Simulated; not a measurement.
Yb3+, 67 electrons, occupied as [Kr] 4d10 4f13 5s2 5p5 5d1 (not the ground configuration). All-electron calculation, Dirac Kohn-Sham, BLYP, spin-unpolarised, spherical densities, finite nucleus; open shells are shared between the two j in proportion to 2j + 1; Fermi nuclear charge, rms radius 5.3108 fm. Program: a radial shooting solver on a logarithmic mesh with Libxc functionals.

Unscreened Slater integrals over Kohn-Sham orbitals (cm^-1). Large and small components are both included. Empty in this configuration: 6s1/2.

integral          value
F0(5d5/2,5d5/2)   97477
F2(5d5/2,5d5/2)   50961
F4(5d5/2,5d5/2)   33618
F0(5d5/2,5d3/2)   98546
F2(5d5/2,5d3/2)   51471
G2(5d5/2,5d3/2)   51438
G4(5d5/2,5d3/2)   33930
F0(5d5/2,4f7/2)  124700
F2(5d5/2,4f7/2)   30025
F4(5d5/2,4f7/2)   14520
G1(5d5/2,4f7/2)   14140
G3(5d5/2,4f7/2)   11350
G5(5d5/2,4f7/2)  8609.7
F0(5d5/2,4f5/2)  124930
F2(5d5/2,4f5/2)   29544
F4(5d5/2,4f5/2)   14176
G1(5d5/2,4f5/2)   13481
G3(5d5/2,4f5/2)   10934
G5(5d5/2,4f5/2)  8318.5
F0(5d5/2,6s1/2)   77780
G2(5d5/2,6s1/2)   23706
F0(5d3/2,5d3/2)   99659
F2(5d3/2,5d3/2)   52046
F0(5d3/2,4f7/2)  127280
F2(5d3/2,4f7/2)   31385
G3(5d3/2,4f7/2)   12095
G5(5d3/2,4f7/2)  9150.4
F0(5d3/2,4f5/2)  127520
F2(5d3/2,4f5/2)   30892
G1(5d3/2,4f5/2)   14539
G3(5d3/2,4f5/2)   11676
F0(5d3/2,6s1/2)   78220
G2(5d3/2,6s1/2)   22707
F0(4f7/2,4f7/2)  279900
F2(4f7/2,4f7/2)  131430
F4(4f7/2,4f7/2)   82140
F6(4f7/2,4f7/2)   59004
F0(4f7/2,4f5/2)  282250
F2(4f7/2,4f5/2)  132640
F4(4f7/2,4f5/2)   82920
G2(4f7/2,4f5/2)  132240
G4(4f7/2,4f5/2)   82683
G6(4f7/2,4f5/2)   59403
F0(4f7/2,6s1/2)   89398
G3(4f7/2,6s1/2)  3812.5
F0(4f5/2,4f5/2)  284650
F2(4f5/2,4f5/2)  133900
F4(4f5/2,4f5/2)   83735
F0(4f5/2,6s1/2)   89508
G3(4f5/2,6s1/2)  3721.6
F0(6s1/2,6s1/2)   68798

Timing: the calculation behind this took 0.25 s (wall time) on one thread (processor not recorded).
